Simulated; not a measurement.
Values are calculated unless marked as measured or tabulated.
Si VII, 8 electrons, occupied as [He] 2s2 2p3 3p1 (not the ground configuration).

Level of theory: Dirac Kohn-Sham, RPBE, spin-unpolarised, spherical densities, finite nucleus; open shells are shared between the two j in proportion to 2j + 1; Fermi nuclear charge, rms radius 3.1224 fm (a radial shooting solver on a logarithmic mesh with Libxc functionals).

Energy parts (eV):
total: -7250.137
kinetic: 7277.799
electron-nucleus: -16065.804
Hartree: 1970.137
exchange-correlation: -432.270

Orbitals (lengths in bohr, moments of r in powers of bohr; r(90%) holds 90 % of the orbital's charge):
orbital,occ.,eigenvalue (eV),r(90%),small-component weight
1s1/2,2,-1983.651,0.198,2.47e-03
2s1/2,2,-292.8449,0.805,4.20e-04
2p1/2,1,-254.4091,0.767,4.01e-04
2p3/2,2,-253.5700,0.769,4.00e-04
3s1/2,0,-95.2911,2.05,1.19e-04
3p1/2,0.333333,-84.7872,2.13,1.10e-04
3p3/2,0.666667,-84.6349,2.13,1.10e-04
3d3/2,0,-70.9612,2.11,9.13e-05
3d5/2,0,-70.9390,2.11,9.12e-05
4p1/2,0,-42.3519,4.04,5.39e-05
4p3/2,0,-42.2949,4.04,5.38e-05
4f5/2,0,-35.1452,3.79,3.96e-05
4f7/2,0,-35.1429,3.79,3.96e-05

The highest occupied level is 3p3/2 at -84.635 eV. The configuration is held as typed, so some empty levels lie below it. The density falls to 0.001 e/bohr^3 at r = 2.58 bohr. Summed over all electrons, <r^2> = 3.846 bohr^2, which gives a Langevin (diamagnetic) susceptibility term of -3.05 x 10^-6 cm^3/mol. The electron density at the nucleus is 1932 e/bohr^3.

The run behind this needed 5.5 s (wall time) on one thread (processor not recorded).
